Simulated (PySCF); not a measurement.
Dipole moment of molecules with a metal or metalloid centre, at PBE and at PBE0.

Values in D, from PySCF. Where two bases are given, the first is that of PBE. PBE0 is a level with its own limits.

```csv
system,basis,PBE,PBE0,PBE − PBE0
B(H)(Me)(NMe2) singlet,def2-TZVP,1.73,1.64,0.08
B(GeH3)(Me)(OH) singlet,def2-TZVP,0.59,0.52,0.08
[CH3][Al]([CH3])[O][Al]([CH3])[CH3] singlet,def2-SVP,0.00,0.00,0.00
In(OH)(NH2)2 singlet,def2-TZVP,2.59,2.77,-0.17
Al(H)(OH)(OEt) singlet,def2-TZVP,1.64,1.69,-0.04
Si(H)(F)(Br)(Vi) singlet,def2-TZVP,2.04,2.16,-0.12
In(OMe)2(SH) singlet,def2-TZVP,0.30,0.34,-0.04
Si(F)2(Br)(Et) singlet,def2-TZVP,2.43,2.53,-0.10
Se(Cl)(GeH3) singlet,def2-TZVP,1.89,2.05,-0.17
C[Si](O)(O)CC[SiH2]N singlet,def2-SVP,2.26,2.35,-0.09
Si(F)(Br)2(Vi) singlet,def2-TZVP,2.10,2.22,-0.13
Te(Cl)(NH2) singlet,def2-TZVP,2.15,2.14,0.01
[SiH3][CH2][Ge]([Cl])([Cl])[Cl] singlet,def2-TZVP,2.50,2.59,-0.09
CN(C)[SiH2]N[SiH3] singlet,def2-SVP,1.29,1.24,0.05
Ge(H)3(F) singlet,def2-TZVP,1.95,2.10,-0.15
Si(Cl)(Me) singlet,def2-TZVP,1.71,1.82,-0.11
B(OMe)2(iPr) singlet,def2-SVP,1.51,1.55,-0.04
Ge(OH)(SMe)3 singlet,def2-SVP,0.27,0.21,0.06
Al(Cl)(H)(iPr) singlet,def2-TZVP,1.91,1.99,-0.08
Si(H)(Br)2(NH2) singlet,def2-TZVP,2.10,2.12,-0.02
Al(Br)2(Et) singlet,def2-TZVP,2.03,2.08,-0.05
In(H)2(Me)(NH3) singlet,def2-TZVP,4.62,4.62,0.01
C[SiH2][O][GeH3] singlet,def2-TZVP,1.03,1.07,-0.04
Ga(Me)2(NMe2) singlet,def2-SVP,0.26,0.12,0.14
```

Task: What do these rows say about the size and sign of the difference from PBE0?

Result: The mean difference from PBE0 is -0.04 D (median -0.04) and the mean absolute one 0.08 D (median 0.08); PBE lies above in 7 and below in 17 of 24 cases. It is closest for [CH3][Al]([CH3])[O][Al]([CH3])[CH3] singlet (0.00), In(H)2(Me)(NH3) singlet (0.01), Te(Cl)(NH2) singlet (0.01) and furthest off for In(OH)(NH2)2 singlet (-0.17), Se(Cl)(GeH3) singlet (-0.17), Ge(H)3(F) singlet (-0.15).
